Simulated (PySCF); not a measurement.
Isomers of C3H12OSi2. Theory: PBE0-D3(BJ)/def2-SVP geometry optimisation, gas phase in PySCF 2.14.0. One conformer each; no zero-point energy, no entropy. No frequencies were run at this level. Point groups hold within 0.08 Å.

Question: Rank from lowest to highest electronic energy at this level (kcal/mol).
A. `[CH3:1][O:2][C@@H:3]([SiH3:4])[CH2:5][SiH3:6]` with C1–O2–C3–Si4 84°, O2–C3–C5–Si6 44°
B. `C[Si](C)(C)O[SiH3]`
C. `[CH3:1][CH2:2][SiH2:3][O:4][SiH2:5][CH3:6]` with C1–C2–Si3–O4 -177°
D. `[CH3:1][CH2:2][O:3][Si@H:4]([CH3:5])[SiH3:6]` with C1–C2–O3–Si4 -170°, C2–O3–Si4–C5 -66°
E. `[CH3:1][CH2:2][CH2:3][SiH2:4][O:5][SiH3:6]` with C1–C2–C3–Si4 180°, C2–C3–Si4–O5 179°, C3–Si4–O5–Si6 -173°

Answer: B (0.0), C (13.5), E (23.4), D (49.2), A (92.0).

As drawn, the lowest has an Si–O bond, which the highest lacks.

```
                 SMILES      E (Eh)  E rel (kcal/mol)  dipole (D)  point group       A, B, C (MHz)
     C[Si](C)(C)O[SiH3]  -775.07181               0.0        1.08      near Cs    3031, 1296, 1294
       CC[SiH2]O[SiH2]C  -775.05028              13.5        1.29           C1  5083, 893.4, 828.1
       CCC[SiH2]O[SiH3]  -775.03453              23.4        0.68      near Cs  9824, 691.2, 664.0
     CCO[Si@H](C)[SiH3]  -774.99343              49.2        1.66           C1   3317, 1136, 909.7
CO[C@@H]([SiH3])C[SiH3]  -774.92520              92.0        1.34           C1    3080, 1375, 1010
```

How do the relative energies change in single points at PBE0/pcSseg-1 (no added dispersion term) on the same geometries?

```
                 SMILES  PBE0-D3(BJ)/def2-SVP (kcal/mol)  PBE0/pcSseg-1 (kcal/mol)  shift
     C[Si](C)(C)O[SiH3]                              0.0                       0.0    0.0
       CC[SiH2]O[SiH2]C                             13.5                      13.3   -0.2
       CCC[SiH2]O[SiH3]                             23.4                      23.9   +0.5
     CCO[Si@H](C)[SiH3]                             49.2                      49.8   +0.6
CO[C@@H]([SiH3])C[SiH3]                             92.0                      94.7   +2.7
```

Each column counts from its own lowest isomer. The order is unchanged; the largest shift is 2.7 kcal/mol.

Wall-clock times with 18 atoms in the input: PBE0/pcSseg-1 NMR shielding (5 runs), 18 to 34 s each; PBE0-D3(BJ)/def2-SVP geometry optimisation (5 runs), 39 s to 2.4 min each. They ran on one thread of Arm Neoverse V2 (where recorded). This isn't a like-for-like benchmark. Some hosts were shared with other jobs, which can slow a run.
